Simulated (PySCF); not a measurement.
C10H8O.
Atom-mapped SMILES: `[CH:1]1=[CH:2][C@@H:3]2[C:4]([c:5]3[cH:6][cH:7][cH:8][o:9]3)=[CH:10][C@H:11]12`

Cartesian coordinates in Å at the GFN2-xTB level; atoms count from 1:
```xyz
19
C10H8O angstrom
C     -2.8114    0.9281    0.4264
C     -2.0572    0.2441    1.2806
C     -1.4554   -0.6434    0.2167
C     -0.2715   -0.0194   -0.5002
C      1.1241   -0.1451   -0.2291
C      1.7810   -0.8508    0.7519
C      3.1579   -0.6171    0.5519
C      3.2443    0.2051   -0.5311
O      2.0266    0.4964   -1.0101
C     -1.0386    0.6636   -1.3656
C     -2.3368    0.1565   -0.7867
H     -3.4862    1.7595    0.5072
H     -1.8695    0.2980    2.3364
H     -1.4899   -1.7197    0.3347
H      1.3291   -1.4508    1.5147
H      3.9707   -1.0046    1.1313
H      4.0860    0.6339   -1.0383
H     -0.8423    1.3666   -2.1515
H     -3.0706   -0.2918   -1.4465
```

NICS = −σ at a ghost point: NICS(0) at the centroid of the ring atoms, NICS(1) 1 Å to either side along the normal of their mean plane, zz for the tensor component along that normal. Level: GIAO PBE0/pcSseg-1 (PySCF, non-relativistic, gas phase) on the GFN2-xTB geometry, one conformer.

Ring bond lengths (Å), with Mayer bond orders in brackets: C1–C2 1.329 (1.80), C2–C3 1.511 (1.00), C3–C11 1.557 (0.98), C11–C1 1.514 (0.98); C3–C4 1.518 (1.00), C4–C10 1.343 (1.68), C10–C11 1.509 (0.99), C11–C3 1.557 (0.98); C5–C6 1.375 (1.49), C6–C7 1.411 (1.28), C7–C8 1.362 (1.59), C8–O9 1.341 (1.10), O9–C5 1.355 (1.04).

Q: Give the NICS values of each ring in ppm.

A: 
```json
{"ring": "C1–C2–C3–C11", "type": "4-membered carbocycle; formal bonds 1 double, 3 single", "NICS(0)": "-0.9", "NICS(1), two faces": "-2.0 / -2.2", "NICS(1)zz, two faces": "-3.2 / -1.0", "rms pucker (Å)": "0.00", "centre to ring atoms, mean (Å)": "1.04"}
{"ring": "C3–C4–C10–C11", "type": "4-membered carbocycle; formal bonds 1 double, 3 single", "NICS(0)": "-2.5", "NICS(1), two faces": "-2.0 / -2.3", "NICS(1)zz, two faces": "-2.8 / -0.2", "rms pucker (Å)": "0.00", "centre to ring atoms, mean (Å)": "1.05"}
{"ring": "C5–C6–C7–C8–O9", "type": "5-membered ring with O; formal bonds all aromatic", "NICS(0)": "-11.2", "NICS(1), two faces": "-9.9 / -9.9", "NICS(1)zz, two faces": "-25.0 / -24.7", "rms pucker (Å)": "0.00", "centre to ring atoms, mean (Å)": "1.16"}
```

Q: What can be read from them?

A: 
- C1–C2–C3–C11: mean NICS(1)zz -2.1 ppm, near zero. C3, C11 have four or more neighbours, and the NICS criterion for π rings isn't applied.
- C3–C4–C10–C11: mean NICS(1)zz -1.5 ppm, near zero. C3, C11 have four or more neighbours, so the value isn't read as a sign of a π ring current.
- C5–C6–C7–C8–O9: mean NICS(1)zz -24.9 ppm, shielded. For a flat ring without four-coordinate atoms the NICS criterion counts such a value as aromatic.

Q: How equal are the bonds by HOMA? HOMA = 1 − mean of α(R − Ropt)² over the ring bonds, with Krygowski's 1993 parameters (CC: Ropt 1.388 Å, α 257.7 Å⁻²; CO: Ropt 1.265 Å, α 157.38 Å⁻²).

A: 
- C5–C6–C7–C8–O9: HOMA 0.50; the largest term is that of O9–C5, α(R − Ropt)² = 1.27.

Q: Give the inner angles of the rings and the Hirshfeld charges of the ring atoms.

A: 
- C1–C2–C3–C11: C1 94.3° (-0.050 e), C2 94.3° (-0.053 e), C3 85.8° (-0.033 e), C11 85.6° (-0.035 e); sum 360.0° against 360° for a flat convex ring.
- C3–C4–C10–C11: C3 85.8° (-0.033 e), C4 93.9° (-0.018 e), C10 94.2° (-0.056 e), C11 86.2° (-0.035 e); sum 360.0° against 360° for a flat convex ring.
- C5–C6–C7–C8–O9: C5 109.6° (+0.050 e), C6 106.3° (-0.085 e), C7 105.9° (-0.090 e), C8 111.0° (+0.011 e), O9 107.2° (-0.057 e); sum 540.0° against 540° for a flat convex ring.

The PBE0/pcSseg-1 NMR shielding run behind this (19 atoms in its input) needed 58 s on one thread of Intel Xeon Platinum 8488C, with a peak memory of 1 GiB. The machine was shared, so the time is rough.
